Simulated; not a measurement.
A made-up structure of CH4BNSi, closed shell:

Si1  (-0.597, 1.071, -0.554)
C2  (0.321, -0.371, 0.204)
N3  (1.589, -0.615, 0.451)
B4  (0.674, -1.638, 0.820)
H5  (-1.337, 0.553, -1.730)
H6  (-1.557, 1.564, 0.465)
H7  (0.343, 2.146, -0.954)
H8  (2.371, -0.339, 1.046)
(Å)

It is relaxed with PBE-D4/def2-SVP and then PBE0-D4/def2-TZVP. Atoms count as bonded within 1.22 times the sum of their covalent radii (H–H: 0.88 Å). The end point is not checked to be a true minimum.

(1) Does its bonding change? (A judgement: the text doesn't fix the answer.)

## Answers

(1) By the calculation: No: no bond forms or breaks.

Where it ends: The first stage lowers the energy by 0.66 eV in 13 steps. It ends as CH₄BNSi ([SiH3][C]1[B][NH]1):
```
8
angstrom
Si -0.5566 1.0806 -0.5339
C 0.2997 -0.3667 0.2687
N 1.4875 -0.6539 0.6421
B 0.5875 -1.8192 0.9561
H -1.1586 0.5582 -1.7827
H -1.5990 1.5177 0.4240
H 0.3775 2.1988 -0.8336
H 2.3682 -0.1440 0.6067
```

Labels in which every atom is bracketed show which atoms are joined, not bond orders.

For scale, one of the runs: PBE0-D4/def2-TZVP relaxation, 154 basis functions, launched by `dft run in.yaml --threads 2 --pin off --events-out ev --progress --plain --max-ram 4352MiB`. Hardware: 2 CPU threads of an Arm Neoverse V2, shared host. Wall time about 23 s.
